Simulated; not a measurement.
Program: an electronic-structure code. Geometries: PBE0-D4/def2-TZVP. ΔE: electronic, gas phase. CCSD(T)/CBS is the MP2 limit (def2-TZVPP, def2-QZVPP) plus CCSD(T) − MP2 in def2-TZVPP, frozen cores. DFT in def2-TZVPP. B3LYP here is the variant with VWN-RPA as its local correlation; programs differ in this. For Ge outer-core shells are correlated without core-valence functions, which leaves a few kJ/mol of doubt a bond. Scalar relativity is left out up to krypton. Each species was taken in one conformer, which may not be the lowest.

Consider the redistribution: `[NH2][AlH][CH2][GeH3]` + `[NH2][ZnH]` → `[AlH2][CH2][GeH3]` + `[NH2][Zn][NH2]`.

```
             level  ΔE (kcal/mol)  difference from CCSD(T)/CBS
            PBE-D4           21.4                          0.7
         r2SCAN-D4           22.6                          1.9
           PBE0-D4           21.9                          1.2
          B3LYP-D4           22.6                          1.9
           ωB97X-V           21.5                          0.8
           ωB97M-V           22.7                          2.0
            B2PLYP           21.5                          0.8
               PBE           20.8                          0.1
            r2SCAN           22.5                          1.8
              PBE0           21.3                          0.6
             B3LYP           21.7                          1.0
     HF/def2-TZVPP           22.3                          1.6
    MP2/def2-TZVPP           20.9                          0.2
SCS-MP2/def2-TZVPP           20.8                          0.1
   CCSD/def2-TZVPP           21.5                          0.8
CCSD(T)/def2-TZVPP           21.4                          0.7
     HF/def2-QZVPP           21.9                          1.2
    MP2/def2-QZVPP           20.3                         -0.4
SCS-MP2/def2-QZVPP           20.3                         -0.4
      HF/CBS(def2)           21.9                          1.2
     MP2/CBS(def2)           20.2                         -0.5
    CCSD/CBS(def2)           20.8                          0.1
       CCSD(T)/CBS           20.7                            0
```

Largest T1 diagnostic among the species: 0.016.

The D4 term adds +0.9 kcal/mol with B3LYP and +0.5 kcal/mol with PBE0; it sums over pairs of atoms, weighted by their polarisabilities, and B3LYP, whose exchange is more repulsive, gets the larger term. In def2-TZVPP, CCSD(T) changes the Hartree–Fock value by −0.9 kcal/mol (the triples alone add −0.1 kcal/mol) and MP2 by −1.5 kcal/mol.

Wall times of runs on species here (5 to 12 atoms): PBE-D4/def2-TZVPP single point (4 runs), 1.1 to 2.7 s each on 2 to 4 threads; B3LYP-D4/def2-TZVPP single point (4 runs), 1.8 to 5.5 s each on 2 to 4 threads; B97M-V/def2-TZVPP single point (3 runs), 3.5 to 8 s each on 2 to 4 threads; wB97M-V/def2-TZVPP single point (4 runs), 4.8 to 13 s each on 2 to 4 threads; MP2/def2-QZVPP single point (2 runs), 25 to 26 s each on 4 threads; CCSD(T)/def2-TZVPP single point (2 runs), 76 s to 3.4 min each on 4 threads. The processor was Arm Neoverse V2 (where recorded). Some hosts were shared with other jobs. The program was a development build.
